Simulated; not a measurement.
Consider the cleavage of the Si–Al bond: `[SiH3][NH][AlH][SiH2]Cl` + `CCO` → `CCO[SiH2]Cl` + `[AlH2][NH][SiH3]`.

Program: an electronic-structure code. Geometries: PBE0-D4/def2-TZVP. ΔE: electronic, gas phase. CCSD(T)/CBS is the MP2 limit (def2-TZVPP, def2-QZVPP) plus CCSD(T) − MP2 in def2-TZVPP, frozen cores. Each species was taken in one conformer, which may not be the lowest.

| species | SCS-MP2/def2-QZVPP energy (Eh) |
| --- | --- |
| `[SiH3][NH][AlH][SiH2]Cl` | -1338.83113 |
| `CCO` | -154.80345 |
| `CCO[SiH2]Cl` | -904.29699 |
| `[AlH2][NH][SiH3]` | -589.38218 |

Question: Work out ΔE.

Answer: ΔE = (-904.29699) + (-589.38218) − (-1338.83113) − (-154.80345) = -0.04459 Eh = -28.0 kcal/mol. CCSD(T)/CBS gives -25.0 kcal/mol.

Largest T1 diagnostic among the species: 0.012.

From BLYP to BHLYP (50 % exact exchange), in def2-TZVPP and without D4, ΔE moves by −3.1 kcal/mol. At CCSD(T), def2-SVP lies +0.9 kcal/mol from the extrapolated value and def2-TZVPP −0.2 kcal/mol.

Wall-clock times of runs on species here: PBE0-D4/def2-TZVP vibrational analysis (4 runs), 63 s to 5.1 min each. They ran on 2 to 4 threads of Arm Neoverse N1 or Arm Neoverse V1 (where recorded). Some shared hosts; development build.
